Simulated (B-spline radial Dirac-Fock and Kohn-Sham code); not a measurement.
# Auger decay of the N1 hole in Ac⁵⁺

System: the Ac⁵⁺ ion in the configuration [Xe] 4f14 5d10 6s2 6p4.

Calculated with a radial B-spline solver, using one-electron (LDA, Dirac) transition rates at Dirac-Fock energies. Kinetic energies are configuration averages from the vacuum level; the two-hole energies are estimated from single-hole states.

| transition | kinetic energy (eV) | width (meV) | share (%) |
| --- | --- | --- | --- |
| N1-N3O2 | 41.85 | 1020 | 10.5 |
| N1-N2P1 | 44.62 | 191 | 2.0 |
| N1-N2P3 | 73.24 | 170 | 1.8 |
| N1-N3O3 | – | 977 | 10.1 |
| N1-N3O4 | 180.2 | 861 | 8.9 |
| N1-N3O5 | 187.0 | 1080 | 11.2 |
| N1-N4O1 | 229.6 | 321 | 3.3 |
| N1-N3P1 | 235.9 | 171 | 1.8 |
| N1-N5O1 | 265.1 | 449 | 4.6 |
| N1-N5O2 | 326.4 | 177 | 1.8 |
| N1-N6N7 | 550.9 | 317 | 3.3 |
| N1-N7N7 | 560.5 | 274 | 2.8 |
| N1-N6O1 | 593.9 | 377 | 3.9 |
| N1-N7O1 | 602.5 | 489 | 5.1 |
| N1-N6O3 | – | 225 | 2.3 |
| N1-N7O3 | – | 236 | 2.4 |

A dash stands for an energy that rests on an unreliable hole state.

Coster-Kronig rates are the weakest part of this model and often come out 1.5 to 2.5 times too large. The listed channels hold 76 % of the non-radiative rate. Summed by principal shells, of 9.67 eV in all: NNO 71.7 %, NNP 12.7 %, NNN 11.7 %, NOO 3.2 %, NOP 0.6 %.
